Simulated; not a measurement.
Species: the berkelium ion Bk4+. Configuration: [Xe] 4f14 5d10 5f7 6s1.75 6p6 6d0.25 (fractional occupations, a model configuration). All-electron calculation, Dirac Kohn-Sham, XLYP, spin-unpolarised, spherical densities, point nucleus; open shells fill j = l - 1/2 first. Program: a radial shooting solver on a logarithmic mesh with Libxc functionals.

Radial electron density D(r) = 4 pi r^2 rho(r):

r (bohr),D(r) (e/bohr)
0.002352,80.52
0.003187,105.0
0.004319,129.5
0.005854,148.4
0.007934,155.5
0.01067,149.2
0.01446,137.3
0.01959,138.4
0.02655,163.2
0.03599,188.8
0.04877,178.7
0.06557,155.0
0.08887,172.6
0.1204,182.7
0.1632,132.0
0.2212,126.3
0.2998,131.4
0.4063,72.99
0.5463,47.72
0.7404,39.98
1.003,23.22
1.36,13.24
1.843,5.767
2.498,1.275
3.358,0.1349
4.551,0.005495

D(r) has 4 maxima, at r = 0.00793, 0.0390, 0.109, 0.268 bohr, and minima at 0.0167, 0.0682, 0.192 bohr, inside which lie 2.10, 10.79, 30.15 electrons.

The calculation behind this took 0.32 s on one thread of Arm Neoverse N1. The host was shared with other jobs.
